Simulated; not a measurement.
Values are calculated unless marked as measured or tabulated.
Question: At IV, 82 electrons, occupied as [Hg] 6p1 7s1 (not the ground configuration). Level of theory: scalar-relativistic Kohn-Sham, TASK exchange with Perdew-Wang LDA correlation, spin-polarised, spherical densities, finite nucleus; open shells are filled with parallel spins first (spin-orbit coupling, left out, can overturn this in heavy ions); meta-GGA in the generalised Kohn-Sham scheme; Fermi nuclear charge, rms radius 5.5391 fm (a radial shooting solver on a logarithmic mesh with Libxc functionals). Some entries of the table are withheld. Estimate them.

orbital,occ.,eigenvalue (eV),<r^2> (bohr^2),<r> (bohr)
1s up,1,-96016.72,0.0003256,0.01529
1s down,1,-96016.66,0.0003256,0.01529
2s up,1,-17477.44,0.004916,0.06434
2s down,1,-17477.43,0.004916,0.06434
2p up,3,-14875.09,0.004241,0.05886
2p down,3,-14875.06,0.004241,0.05886
3s up,1,-4306.014,0.03155,0.1660
3s down,1,-4305.990,0.03155,0.1660
3p up,3,-3565.432,0.03298,0.1686
3p down,3,-3565.404,0.03298,0.1686
3d up,5,-2840.751,0.02736,0.1529
3d down,5,-2840.724,0.02736,0.1529
4s up,1,-1049.382,0.1493,0.3637
4s down,1,-1049.331,0.1493,0.3637
4p up,3,-805.6482,0.1717,0.3887
4p down,3,-805.5905,0.1717,0.3887
4d up,5,-532.5733,0.1907,0.4066
4d down,5,-532.5073,0.1906,0.4066
4f up,7,-233.1341,0.2072,0.4177
4f down,7,-233.0625,0.2071,0.4176
5s up,1,-227.2383,0.7014,0.7912
5s down,1,-227.0942,0.7016,0.7913
5p up,3,(1),0.9063,0.8970
5p down,3,(2),0.9055,0.8967
5d up,5,(3),(4),1.111
5d down,5,(5),(6),1.105
6s up,1,-52.3573,3.691,1.815
6s down,1,-50.8865,3.546,1.781
6p up,1,-35.2870,5.609,2.227
7s up,1,-19.8922,16.85,3.912

Answer: 
(1) 5p up eigenvalue (eV): -156.0825
(2) 5p down eigenvalue (eV): -155.9580
(3) 5d up eigenvalue (eV): -75.8953
(4) 5d up <r^2> (bohr^2): 1.414
(5) 5d down eigenvalue (eV): -75.5898
(6) 5d down <r^2> (bohr^2): 1.396

Time and hardware: the calculation behind this took 0.24 s (wall time) on one thread (processor not recorded).
